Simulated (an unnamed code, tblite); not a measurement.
Cost and result up the ladder for Cu(C2H4)(NH2) (C2H6CuN) (10 atoms). The state is a singlet with charge 0. Geometry: PBE0-D4/def2-SVP.

```csv
atom,x (Å),y (Å),z (Å)
Cu1,-0.5071,0.0379,-0.1490
C2,1.4802,-0.2181,-0.2844
C3,1.1182,0.0204,1.0291
H4,1.6461,-1.2368,-0.6507
H5,1.8628,0.5862,-0.9219
H6,1.2031,1.0202,1.4681
H7,0.9873,-0.8028,1.7395
N8,-2.2169,0.1682,-0.6378
H9,-2.6900,1.0204,-0.9195
H10,-2.8837,-0.5957,-0.6733
```

The unnamed code on 4 threads of Arm Neoverse V2 on a shared host; xTB runs through tblite. Times are rough, summed over both states, and most runs start from the orbitals of an earlier one. PBE0-D4/def2-TZVP serves as the yardstick here, not as an exact answer. The other state is a doublet.

The xTB rows come from tblite.

Raw xTB energies of ions are shifted by several eV.

| level | functions | wall time | vertical IE (eV) | difference from PBE0-D4/def2-TZVP (eV) |
| --- | --- | --- | --- | --- |
| GFN1-xTB | 33 | - | 13.24 | 5.72 |
| GFN2-xTB | 27 | - | 12.69 | 5.18 |
| PBE-D4/def2-TZVP | 174 | 5.1 s | 7.78 | 0.26 |
| PBE0-D4/def2-TZVP (with forces) | 174 | 8.3 s | 7.51 | 0.00 |
| r2SCAN-D4/def2-TZVP | 174 | 11 s | 7.59 | 0.08 |
